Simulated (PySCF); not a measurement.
Predicted microwave data (PySCF 2.14.0, PBE0-D3(BJ)/def2-SVP geometry optimisation, gas phase) for one isomer of C7H8O2:

```
Rotational constants : A = 3560, B = 1078, C = 842.7 MHz
Dipole components    : |μa| = 1.96 D, |μb| = 0.63 D, |μc| = 0.90 D
Inertial defect      : -11.11 u·Å²
κ                    : -0.83
```

Question: Which structure is it? (One computed conformer of each.)
A. `[OH:1][CH2:2][c:3]1[cH:4][cH:5][cH:6][c:7]([OH:8])[cH:9]1` with H–O1–C2–C3 -57°, O1–C2–C3–C4 -27°, C6–C7–O8–H 0° (3-hydroxybenzyl alcohol)
B. `[CH3:1][O:2][c:3]1[cH:4][cH:5][c:6]([OH:7])[cH:8][cH:9]1` with C1–O2–C3–C4 180°, C5–C6–O7–H 180° (4-methoxyphenol)
C. `[CH2:1]=[CH:2]/[CH:3]=[CH:4]/[CH:5]=[CH:6]/[O:7][CH:8]=[O:9]` with C1–C2–C3–C4 180°, C3–C4–C5–C6 180°, C5–C6–O7–C8 180°, C6–O7–C8–O9 0°
D. `CC1=CC(=O)C=C(C)O1` (2,6-dimethyl-4-pyrone)
E. `[CH2:1]=[CH:2][C:3]1=[CH:4][C@@H:5]1[O:6][C:7]([CH3:8])=[O:9]` with C1–C2–C3–C4 179°, C4–C5–O6–C7 -150°, C5–O6–C7–C8 -177°
F. `[CH3:1][O:2][C:3](=[O:4])[CH:5]1[CH:6]=[CH:7][CH:8]=[CH:9]1` with C1–O2–C3–O4 -1°, O2–C3–C5–C6 -54°

Answer: A. It is OCc1cccc(O)c1, an asymmetric top, point group C1. The candidates at the same level (rigid rotor, commonest isotopes):

```json
{"SMILES": "C=CC1=C[C@@H]1OC(C)=O", "A (MHz)": "2679", "B (MHz)": "1228", "C (MHz)": "926.9", "μa (D)": "0.43", "μb (D)": "1.04", "μc (D)": "1.06", "Δ (u·Å²)": "-54.93", "point group": "C1", "rotor": "asymmetric top"}
{"SMILES": "COc1ccc(O)cc1", "A (MHz)": "4912", "B (MHz)": "993.8", "C (MHz)": "831.0", "μa (D)": "0.64", "μb (D)": "2.40", "μc (D)": "0.00", "Δ (u·Å²)": "-3.24", "point group": "Cs", "rotor": "near-prolate asymmetric top"}
{"SMILES": "Cc1cc(=O)cc(C)o1", "A (MHz)": "1975", "B (MHz)": "1778", "C (MHz)": "946.9", "μa (D)": "4.89", "μb (D)": "0.00", "μc (D)": "0.00", "Δ (u·Å²)": "-6.34", "point group": "C2v", "rotor": "asymmetric top"}
{"SMILES": "OCc1cccc(O)c1", "A (MHz)": "3560", "B (MHz)": "1078", "C (MHz)": "842.7", "μa (D)": "1.96", "μb (D)": "0.63", "μc (D)": "0.90", "Δ (u·Å²)": "-11.11", "point group": "C1", "rotor": "asymmetric top"}
{"SMILES": "C=C/C=C/C=C/OC=O", "A (MHz)": "10914", "B (MHz)": "450.0", "C (MHz)": "432.2", "μa (D)": "0.68", "μb (D)": "1.25", "μc (D)": "0.00", "Δ (u·Å²)": "0.00", "point group": "Cs", "rotor": "near-prolate asymmetric top"}
{"SMILES": "COC(=O)C1C=CC=C1", "A (MHz)": "4116", "B (MHz)": "1092", "C (MHz)": "921.7", "μa (D)": "0.54", "μb (D)": "1.53", "μc (D)": "0.67", "Δ (u·Å²)": "-37.18", "point group": "C1", "rotor": "asymmetric top"}
```

`COC(=O)C1C=CC=C1` has A 16 % too high; `C=CC1=C[C@@H]1OC(C)=O` has A 25 % too low; `C=C/C=C/C=C/OC=O` has A 207 % too high; `COc1ccc(O)cc1` has A 38 % too high; `Cc1cc(=O)cc(C)o1` has B 65 % too high. No structure here is proved a minimum.

Cost: 6 timed runs behind this (PBE0-D3(BJ)/def2-SVP geometry optimisation; inputs of 17 atoms) took 51 s to 5.5 min of wall time each (median 1.9 min), on one thread of Arm Neoverse V2 (where recorded). Some hosts were shared, so the times are rough.
